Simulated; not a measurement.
Q: Charge is removed step by step from the 1s down level of the strontium ion Sr+, starting from 1s(up 1, down 1) 2s2 2p6 3s2 3p6 3d10 4s2 4p6 5s1. Code: a radial shooting solver on a logarithmic mesh with Libxc functionals. Model: scalar-relativistic Kohn-Sham, r2SCAN, spin-polarised, spherical densities, finite nucleus; open shells are filled with parallel spins first (spin-orbit coupling, left out, can overturn this in heavy ions); meta-GGA in the generalised Kohn-Sham scheme; Fermi nuclear charge, rms radius 4.224 fm. At the starting occupation the eigenvalue is -15982.3 eV. Estimate the energy to remove one whole electron from this level, the eigenvalue at the end, and how far E(n) bends from a straight line.

A: Delta-SCF 16154.8 eV; final eigenvalue -16273.2 eV; the deviation from the straight line is -39.923 eV at 0.5 electron removed, the largest on the grid computed. Slater's transition state (half an electron removed) gives 16172.6 eV. Integrating minus the eigenvalue over the occupation (Janak's theorem) gives 16159.3 eV. In this scalar-relativistic scheme the density is built from large components alone, so the theorem holds only approximately. The mean slope of the eigenvalue, de/dn, is 291 eV per electron.

Time and hardware: 5 timed runs behind this needed 0.18 to 0.22 s of wall time each (median 0.21 s), on one thread (processor not recorded).
